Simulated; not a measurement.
Reactions of `[SiH3][SiH]1OC1Br`.

Computed with an electronic-structure code on PBE0-D4/def2-TZVP structures; ΔE is electronic, products minus reactants. CBS: MP2 limit from def2 TZ/QZ plus the TZ coupled-cluster correction, frozen cores. DFT in def2-TZVPP. Elements past krypton have def2 core potentials. For Br, In, Mg outer-core shells are correlated without core-valence functions, which leaves a few kJ/mol of doubt a bond. Scalar relativity is left out up to krypton. One conformer a species, not always the lowest.

| reaction | ωB97M-V (kJ/mol) | CCSD(T)/CBS(def2) (kJ/mol) |
| --- | --- | --- |
| `[SiH3][Si@H]1O[C@@H]1Br` + `CC(C)S` → `CC(C)S[SiH3]` + `BrC1O[SiH2]1` | -53 | -51 |
| `[SiH3][Si@H]1O[C@@H]1Br` + `COB(N)O` → `COB(N)O[SiH3]` + `BrC1O[SiH2]1` | -87 | -84 |
| `[SiH3][Si@H]1O[C@@H]1Br` + `[OH][In]([SH])[Br]` → `[SiH3][O][In]([SH])[Br]` + `BrC1O[SiH2]1` | -98 | -97 |
| `[SiH3][Si@H]1O[C@@H]1Br` + `F[SiH]1CS1` → `F[Si]1([SiH3])CS1` + `BrC1O[SiH2]1` | -3 | -2 |
| `[SiH3][Si@H]1O[C@@H]1Br` + `[OH][In]([OH])[Cl]` → `[OH][In]([Cl])[O][SiH3]` + `BrC1O[SiH2]1` | -96 | -95 |
| `[SiH3][Si@H]1O[C@@H]1Br` + `[OH][Mg][F]` → `[F][Mg][O][SiH3]` + `BrC1O[SiH2]1` | -117 | -117 |

Largest T1 diagnostic: 0.016, for `[OH][In]([OH])[Cl]`.

Wall-clock times of runs on species here: PBE0-D4/def2-TZVP vibrational analysis (9 runs), 8 s to 5.3 min each. They ran on 2 to 4 threads of various Arm Neoverse and Intel Xeon processors (where recorded). Some shared hosts; development build.
